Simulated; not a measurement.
Cost and result up the ladder for trans-PdBr2(phosphinine)2 (C₁₀H₁₀Br₂P₂Pd) (25 atoms). Charge 0, multiplicity 1. Geometry: PBE-D4/def2-SVP.

```xyz
25

Br    1.590   -1.056   -1.571
Br   -1.587    1.057    1.568
C     1.490    2.388   -2.278
C     1.650    3.685   -2.781
C     0.957    4.808   -2.295
C     0.024    4.740   -1.245
C    -0.315    3.560   -0.573
C     0.379   -3.544    0.635
C     0.043   -4.723    1.312
C    -0.949   -4.805    2.304
C    -1.710   -3.699    2.724
C    -1.564   -2.407    2.206
P     0.397    2.034   -0.981
P    -0.411   -2.039    0.967
Pd   -0.012   -0.004   -0.011
H     2.056    1.540   -2.694
H     2.364    3.831   -3.608
H     1.154    5.786   -2.759
H    -0.472    5.673   -0.929
H    -1.052    3.559    0.245
H     1.162   -3.533   -0.139
H     0.592   -5.642    1.047
H    -1.139   -5.781    2.776
H    -2.468   -3.856    3.509
H    -2.181   -1.571    2.571
```

The program on 2 threads of AMD EPYC 7R13 on a shared host and a share (18 GiB) of an NVIDIA H100 80GB HBM3. Times are rough, and most runs start from the orbitals of an earlier one. No level here is sound enough to serve as a yardstick. Binding counts from free atoms at the same level (Br doublet, C triplet, P quartet, Pd singlet, H doublet; other spins of the atoms weren't run), without zero-point energy or a counterpoise term.

In the def2 sets Pd takes a core potential; there is no spin–orbit coupling. Single mean-field runs in def2-TZVP are fitted with def2-universal-jkfit. No other spin state of charge 0 was run.

Run but left out: HF/STO-3G (restricted singlet, unstable in another Hartree–Fock run and untested here); MP2/def2-TZVP (restricted singlet, unstable towards broken spin symmetry).

```
                         level  functions  binding energy per atom (eV)                        remarks
           r2SCAN-D4/def2-TZVP        580                          4.55  restricted SCF unstable in HF
              PBE0-D4/def2-SVP        321                          4.60  restricted SCF unstable in HF
PBE-D4/def2-TZVP (with forces)        580                          4.68                              –
               PBE-D4/def2-SVP        321                          4.73  restricted SCF unstable in HF
          r2SCAN0-D4/def2-TZVP        580                          4.45  restricted SCF unstable in HF
             PBE0-D4/def2-TZVP        580                          4.56  restricted SCF unstable in HF
```

Question: Estimate how long each takes.

Answer: PBE-D4/def2-SVP 2.3 s; PBE0-D4/def2-SVP 3.1 s; PBE0-D4/def2-TZVP 4.9 s; r2SCAN-D4/def2-TZVP 5.5 s; r2SCAN0-D4/def2-TZVP 6 s; PBE-D4/def2-TZVP (with forces) 6 s. On shared hardware such times vary by a factor of up to 3.
